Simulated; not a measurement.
## One elementary step

Start structure (CH9AsBN, closed shell), relaxed at PBE0-D4/def2-TZVP:

```xyz
13
angstrom
B -1.4016 0.5864 0.8849
N -0.4514 -0.4009 1.0828
C -0.2617 -1.5954 0.2935
H -1.4338 1.5153 1.6384
H -2.1646 0.4787 -0.0329
H 2.1336 1.0556 -0.3926
As 1.1469 1.8127 -1.2698
H 0.1913 -0.3158 1.8553
H -0.9908 -1.6044 -0.5165
H 0.7401 -1.6323 -0.1456
H -0.4030 -2.4997 0.8934
H 2.2059 2.0659 -2.3368
H 0.6890 0.5339 -1.9540
```

The step: CH₆BN ([BH2][NH][CH3]) + AsH₃ → BAsH₄ ([BH2][AsH2]) + CH₅N ([CH3][NH2]) (still joined by a long B–N bond); bonds formed: B1–As7, N2–H6; bonds broken: H6–As7; bonds weakened to dative contacts: B1–N2. Computed with an electronic-structure code (basis: def2-TZVPP and def2-QZVPP); correlated methods freeze the cores. Filled d shells of the heavier atoms are correlated. The def2 sets are not built for correlating such inner shells, so the correlated values are less sure here. Extrapolation: Hartree–Fock as exp(−7.88 √X), correlation as X^−2.97. Energies below are by CCSD(T) at an estimated basis limit (MP2 extrapolated from triple and quadruple zeta, plus CCSD(T) − MP2 in triple zeta).

What are the electronic barrier and the energy of the step, from the start structure to the end structure? (To be estimated.)

Computed: Barrier 39.65 kcal/mol; step energy -2.45 kcal/mol (downhill); reverse barrier, their difference, 42.11 kcal/mol. Barrier and step energy count from the start structure, the reverse barrier from the end structure.

The saddle point: One imaginary mode of 1235i cm⁻¹.
```
  pair  start (Å)  saddle (Å)  end (Å)
B1–As7       3.56        2.36     2.07
 N2–H6       3.31        1.42     1.02
 B1–N2       1.38        1.52     1.62
H6–As7       1.52        1.82     3.10
```

Zero-point energy (harmonic, PBE0-D4): ZPE is 62.59 kcal/mol at the start and 61.77 kcal/mol at the saddle, so the barrier goes from 39.65 to 38.83 kcal/mol.

T1 diagnostic: at most 0.012.

Labels in which every atom is bracketed show which atoms are joined, not bond orders.

For scale, one of the runs: CCSD(T)/def2-TZVPP, 267 basis functions, launched by `dft run in.yaml --threads 8 --pin off --events-out ev --progress --plain --max-ram 19148MiB`. The run took 110 s on 8 CPU threads of an Arm Neoverse V2 (shared host), with 7 GiB of host memory at its peak.
